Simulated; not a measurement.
**Molecular dynamics of C$_{4}$H$_{9}$Al**

input.yaml

```yaml
crystal:
  periodic: [false, false, false]
  atoms:
    - { symbol: C, position_ang: [-1.248731, 0.511346, 1.776005] }
    - { symbol: C, position_ang: [-0.600459, 0.355017, 0.61594] }
    - { symbol: C, position_ang: [-0.918845, 1.306181, -0.543423] }
    - { symbol: Al, position_ang: [0.693823, -1.03303, 0.435865] }
    - { symbol: C, position_ang: [1.646176, -1.233959, -1.204225] }
    - { symbol: H, position_ang: [-2.001135, 1.292385, 1.944498] }
    - { symbol: H, position_ang: [-1.065931, -0.136861, 2.640928] }
    - { symbol: H, position_ang: [-0.018204, 1.850702, -0.867178] }
    - { symbol: H, position_ang: [-1.284366, 0.751337, -1.421448] }
    - { symbol: H, position_ang: [-1.682492, 2.047515, -0.270123] }
    - { symbol: H, position_ang: [0.927452, -1.935811, 1.609163] }
    - { symbol: H, position_ang: [2.345967, -2.074458, -1.193042] }
    - { symbol: H, position_ang: [2.22683, -0.336851, -1.445073] }
    - { symbol: H, position_ang: [0.967115, -1.392713, -2.048887] }
basis:
  gaussian: { orbitals: STO-3G }
hamiltonian:
  xc: pbe0
md:
  timestep: 0.25
  n_steps: 166
  ensemble: nve
  temperature: 300.0
  initial_velocities: maxwell_boltzmann
  seed: 530434
  masses: [{ species: H, mass: 3.016 }]
scf:
  lower_state_search: "off"
```

Run as:

```bash
$ dft run input.yaml --threads 1 --pin off --max-ram 2048MiB --backend cpu --events-out ev --progress --plain --runs-dir out
```

It starts from a relaxed structure.

Output, in part (one step line in 3, the closing report, with atoms numbered from 0):

```
md step     0: t =     0.00 fs  T =   300.0 K  F+E_penalty+E_count = -10752.93679491 eV  E_kin = 0.465336 eV  conserved = -10752.47145892 eV  (12 SCF iters)
md step     3: t =     0.75 fs  T =   284.7 K  F+E_penalty+E_count = -10752.91292396 eV  E_kin = 0.441549 eV  conserved = -10752.47137462 eV  (12 SCF iters)
md step     6: t =     1.50 fs  T =   244.9 K  F+E_penalty+E_count = -10752.85101348 eV  E_kin = 0.379794 eV  conserved = -10752.47121992 eV  (12 SCF iters)
md step     9: t =     2.25 fs  T =   193.9 K  F+E_penalty+E_count = -10752.77187655 eV  E_kin = 0.300825 eV  conserved = -10752.47105147 eV  (12 SCF iters)
md step    12: t =     3.00 fs  T =   146.9 K  F+E_penalty+E_count = -10752.69874403 eV  E_kin = 0.227824 eV  conserved = -10752.47091965 eV  (12 SCF iters)
md step    15: t =     3.75 fs  T =   115.5 K  F+E_penalty+E_count = -10752.65006325 eV  E_kin = 0.179206 eV  conserved = -10752.47085759 eV  (12 SCF iters)
md step    18: t =     4.50 fs  T =   105.6 K  F+E_penalty+E_count = -10752.63467972 eV  E_kin = 0.163806 eV  conserved = -10752.47087367 eV  (12 SCF iters)
md step    21: t =     5.25 fs  T =   115.7 K  F+E_penalty+E_count = -10752.65046493 eV  E_kin = 0.179511 eV  conserved = -10752.47095357 eV  (12 SCF iters)
md step    24: t =     6.00 fs  T =   138.7 K  F+E_penalty+E_count = -10752.68623882 eV  E_kin = 0.215169 eV  conserved = -10752.47106938 eV  (12 SCF iters)
md step    27: t =     6.75 fs  T =   164.1 K  F+E_penalty+E_count = -10752.72572763 eV  E_kin = 0.254538 eV  conserved = -10752.47119001 eV  (12 SCF iters)
md step    30: t =     7.50 fs  T =   181.0 K  F+E_penalty+E_count = -10752.75210954 eV  E_kin = 0.280823 eV  conserved = -10752.47128640 eV  (12 SCF iters)
md step    33: t =     8.25 fs  T =   181.2 K  F+E_penalty+E_count = -10752.75240167 eV  E_kin = 0.281072 eV  conserved = -10752.47132970 eV  (12 SCF iters)
md step    36: t =     9.00 fs  T =   161.4 K  F+E_penalty+E_count = -10752.72162251 eV  E_kin = 0.250329 eV  conserved = -10752.47129361 eV  (13 SCF iters)
md step    39: t =     9.75 fs  T =   125.8 K  F+E_penalty+E_count = -10752.66629760 eV  E_kin = 0.195130 eV  conserved = -10752.47116723 eV  (13 SCF iters)
md step    42: t =    10.50 fs  T =    86.6 K  F+E_penalty+E_count = -10752.60531896 eV  E_kin = 0.134337 eV  conserved = -10752.47098204 eV  (12 SCF iters)
md step    45: t =    11.25 fs  T =    60.7 K  F+E_penalty+E_count = -10752.56494180 eV  E_kin = 0.094118 eV  conserved = -10752.47082383 eV  (13 SCF iters)
md step    48: t =    12.00 fs  T =    62.0 K  F+E_penalty+E_count = -10752.56692269 eV  E_kin = 0.096130 eV  conserved = -10752.47079236 eV  (12 SCF iters)
md step    51: t =    12.75 fs  T =    93.1 K  F+E_penalty+E_count = -10752.61534400 eV  E_kin = 0.144421 eV  conserved = -10752.47092344 eV  (12 SCF iters)
md step    54: t =    13.50 fs  T =   142.5 K  F+E_penalty+E_count = -10752.69221762 eV  E_kin = 0.221069 eV  conserved = -10752.47114824 eV  (12 SCF iters)
md step    57: t =    14.25 fs  T =   190.3 K  F+E_penalty+E_count = -10752.76659873 eV  E_kin = 0.295253 eV  conserved = -10752.47134607 eV  (12 SCF iters)
md step    60: t =    15.00 fs  T =   218.7 K  F+E_penalty+E_count = -10752.81073150 eV  E_kin = 0.339304 eV  conserved = -10752.47142752 eV  (12 SCF iters)
md step    63: t =    15.75 fs  T =   219.9 K  F+E_penalty+E_count = -10752.81238958 eV  E_kin = 0.341014 eV  conserved = -10752.47137511 eV  (12 SCF iters)
md step    66: t =    16.50 fs  T =   197.6 K  F+E_penalty+E_count = -10752.77777737 eV  E_kin = 0.306546 eV  conserved = -10752.47123096 eV  (12 SCF iters)
md step    69: t =    17.25 fs  T =   164.4 K  F+E_penalty+E_count = -10752.72608298 eV  E_kin = 0.255018 eV  conserved = -10752.47106535 eV  (12 SCF iters)
md step    72: t =    18.00 fs  T =   134.7 K  F+E_penalty+E_count = -10752.67986593 eV  E_kin = 0.208921 eV  conserved = -10752.47094463 eV  (12 SCF iters)
md step    75: t =    18.75 fs  T =   119.2 K  F+E_penalty+E_count = -10752.65587374 eV  E_kin = 0.184969 eV  conserved = -10752.47090431 eV  (12 SCF iters)
md step    78: t =    19.50 fs  T =   121.8 K  F+E_penalty+E_count = -10752.65992364 eV  E_kin = 0.188983 eV  conserved = -10752.47094059 eV  (12 SCF iters)
md step    81: t =    20.25 fs  T =   139.3 K  F+E_penalty+E_count = -10752.68712972 eV  E_kin = 0.216107 eV  conserved = -10752.47102291 eV  (12 SCF iters)
md step    84: t =    21.00 fs  T =   164.3 K  F+E_penalty+E_count = -10752.72591301 eV  E_kin = 0.254797 eV  conserved = -10752.47111634 eV  (12 SCF iters)
md step    87: t =    21.75 fs  T =   188.0 K  F+E_penalty+E_count = -10752.76286246 eV  E_kin = 0.291666 eV  conserved = -10752.47119658 eV  (12 SCF iters)
md step    90: t =    22.50 fs  T =   203.2 K  F+E_penalty+E_count = -10752.78637397 eV  E_kin = 0.315123 eV  conserved = -10752.47125095 eV  (12 SCF iters)
md step    93: t =    23.25 fs  T =   204.7 K  F+E_penalty+E_count = -10752.78880984 eV  E_kin = 0.317540 eV  conserved = -10752.47126969 eV  (12 SCF iters)
md step    96: t =    24.00 fs  T =   191.3 K  F+E_penalty+E_count = -10752.76803877 eV  E_kin = 0.296797 eV  conserved = -10752.47124141 eV  (12 SCF iters)
md step    99: t =    24.75 fs  T =   166.2 K  F+E_penalty+E_count = -10752.72892714 eV  E_kin = 0.257768 eV  conserved = -10752.47115935 eV  (12 SCF iters)
md step   102: t =    25.50 fs  T =   137.3 K  F+E_penalty+E_count = -10752.68397876 eV  E_kin = 0.212943 eV  conserved = -10752.47103563 eV  (12 SCF iters)
md step   105: t =    26.25 fs  T =   116.1 K  F+E_penalty+E_count = -10752.65100274 eV  E_kin = 0.180084 eV  conserved = -10752.47091856 eV  (12 SCF iters)
md step   108: t =    27.00 fs  T =   113.1 K  F+E_penalty+E_count = -10752.64626380 eV  E_kin = 0.175387 eV  conserved = -10752.47087715 eV  (12 SCF iters)
md step   111: t =    27.75 fs  T =   131.7 K  F+E_penalty+E_count = -10752.67525558 eV  E_kin = 0.204302 eV  conserved = -10752.47095360 eV  (12 SCF iters)
md step   114: t =    28.50 fs  T =   165.2 K  F+E_penalty+E_count = -10752.72736141 eV  E_kin = 0.256241 eV  conserved = -10752.47112037 eV  (12 SCF iters)
md step   117: t =    29.25 fs  T =   198.8 K  F+E_penalty+E_count = -10752.77971587 eV  E_kin = 0.308424 eV  conserved = -10752.47129173 eV  (12 SCF iters)
md step   120: t =    30.00 fs  T =   217.5 K  F+E_penalty+E_count = -10752.80871331 eV  E_kin = 0.337333 eV  conserved = -10752.47138025 eV  (12 SCF iters)
md step   123: t =    30.75 fs  T =   213.0 K  F+E_penalty+E_count = -10752.80179094 eV  E_kin = 0.330443 eV  conserved = -10752.47134832 eV  (12 SCF iters)
md step   126: t =    31.50 fs  T =   188.0 K  F+E_penalty+E_count = -10752.76278236 eV  E_kin = 0.291563 eV  conserved = -10752.47121923 eV  (12 SCF iters)
md step   129: t =    32.25 fs  T =   153.3 K  F+E_penalty+E_count = -10752.70888379 eV  E_kin = 0.237824 eV  conserved = -10752.47106020 eV  (12 SCF iters)
md step   132: t =    33.00 fs  T =   122.9 K  F+E_penalty+E_count = -10752.66158955 eV  E_kin = 0.190644 eV  conserved = -10752.47094577 eV  (12 SCF iters)
md step   135: t =    33.75 fs  T =   106.8 K  F+E_penalty+E_count = -10752.63652810 eV  E_kin = 0.165609 eV  conserved = -10752.47091933 eV  (12 SCF iters)
md step   138: t =    34.50 fs  T =   107.3 K  F+E_penalty+E_count = -10752.63747138 eV  E_kin = 0.166498 eV  conserved = -10752.47097350 eV  (13 SCF iters)
md step   141: t =    35.25 fs  T =   119.9 K  F+E_penalty+E_count = -10752.65706982 eV  E_kin = 0.186005 eV  conserved = -10752.47106494 eV  (12 SCF iters)
md step   144: t =    36.00 fs  T =   136.2 K  F+E_penalty+E_count = -10752.68248391 eV  E_kin = 0.211336 eV  conserved = -10752.47114792 eV  (12 SCF iters)
md step   147: t =    36.75 fs  T =   148.6 K  F+E_penalty+E_count = -10752.70166325 eV  E_kin = 0.230467 eV  conserved = -10752.47119659 eV  (12 SCF iters)
md step   150: t =    37.50 fs  T =   152.1 K  F+E_penalty+E_count = -10752.70715228 eV  E_kin = 0.235945 eV  conserved = -10752.47120763 eV  (12 SCF iters)
md step   153: t =    38.25 fs  T =   145.6 K  F+E_penalty+E_count = -10752.69698569 eV  E_kin = 0.225798 eV  conserved = -10752.47118735 eV  (12 SCF iters)
md step   156: t =    39.00 fs  T =   130.8 K  F+E_penalty+E_count = -10752.67398586 eV  E_kin = 0.202843 eV  conserved = -10752.47114256 eV  (12 SCF iters)
md step   159: t =    39.75 fs  T =   112.0 K  F+E_penalty+E_count = -10752.64482380 eV  E_kin = 0.173746 eV  conserved = -10752.47107768 eV  (12 SCF iters)
md step   162: t =    40.50 fs  T =    95.5 K  F+E_penalty+E_count = -10752.61920576 eV  E_kin = 0.148205 eV  conserved = -10752.47100059 eV  (12 SCF iters)
md step   165: t =    41.25 fs  T =    88.6 K  F+E_penalty+E_count = -10752.60838930 eV  E_kin = 0.137456 eV  conserved = -10752.47093307 eV  (12 SCF iters)
md step   166: t =    41.50 fs  T =    89.6 K  F+E_penalty+E_count = -10752.60986095 eV  E_kin = 0.138942 eV  conserved = -10752.47091892 eV  (12 SCF iters)
Total energy: -10752.60988140 eV, -395.1511247609 hartree
Atom 0 at    -1.230026     0.484663     1.775109 Å, force    -1.261762     0.955981    -0.090900 eV/Å
Atom 1 at    -0.596256     0.393043     0.600075 Å, force     0.137702    -0.444963     0.424655 eV/Å
Atom 2 at    -0.943281     1.306077    -0.561748 Å, force    -0.647980    -0.539806    -0.234790 eV/Å
Atom 3 at     0.688675    -0.998866     0.464193 Å, force     0.721206    -0.120286    -1.061100 eV/Å
Atom 4 at     1.645663    -1.264419    -1.229626 Å, force     0.225145     3.478130     0.289752 eV/Å
Atom 5 at    -2.077613     1.180214     2.036362 Å, force     0.932316    -0.422928    -0.573783 eV/Å
Atom 6 at    -1.003673    -0.181131     2.593871 Å, force     0.293354    -0.497617     0.551001 eV/Å
Atom 7 at    -0.068954     1.842723    -0.900791 Å, force     0.714469     0.725516     0.001243 eV/Å
Atom 8 at    -1.222594     0.704544    -1.464350 Å, force    -0.450390     0.494760     0.733118 eV/Å
Atom 9 at    -1.721856     2.024465    -0.240192 Å, force     0.091567    -0.221272    -0.685816 eV/Å
Atom 10 at     0.926436    -1.864828     1.670027 Å, force     0.010480     0.050257    -0.111735 eV/Å
Atom 11 at     2.128307    -2.193081    -1.270187 Å, force     0.793717    -2.155546    -0.141582 eV/Å
Atom 12 at     2.521631    -0.503233    -1.364276 Å, force    -2.060518    -1.306681     0.287712 eV/Å
Atom 13 at     0.987738    -1.173520    -2.124167 Å, force     0.500694     0.004457     0.612226 eV/Å
Dipole moment:     0.043106    -0.045257    -0.022146 e Å
```

The run went to its last step. The conserved energy stayed within 0.048 meV per atom of its start (net change 0.039 meV per atom), so the integration is sound. A run of 0.042 ps of so small a system gives no equilibrium averages. Limits of this set-up: minimal basis.

The same pairs are bonded in the first frame and the last. Pairs count as bonded within 1.25 times the sum of covalent radii (0.12 Å more for H–H).

Last frame:

```xyz
14
Properties=species:S:1:pos:R:3
C -1.230 0.485 1.775
C -0.596 0.393 0.600
C -0.943 1.306 -0.562
Al 0.689 -0.999 0.464
C 1.646 -1.264 -1.230
H -2.078 1.180 2.036
H -1.004 -0.181 2.594
H -0.069 1.843 -0.901
H -1.223 0.705 -1.464
H -1.722 2.025 -0.240
H 0.926 -1.865 1.670
H 2.128 -2.193 -1.270
H 2.522 -0.503 -1.364
H 0.988 -1.173 -2.124
```

Time of the run: 5.2 min on 1 thread of Arm Neoverse V1 (shared host), peak memory 0.088 GiB.
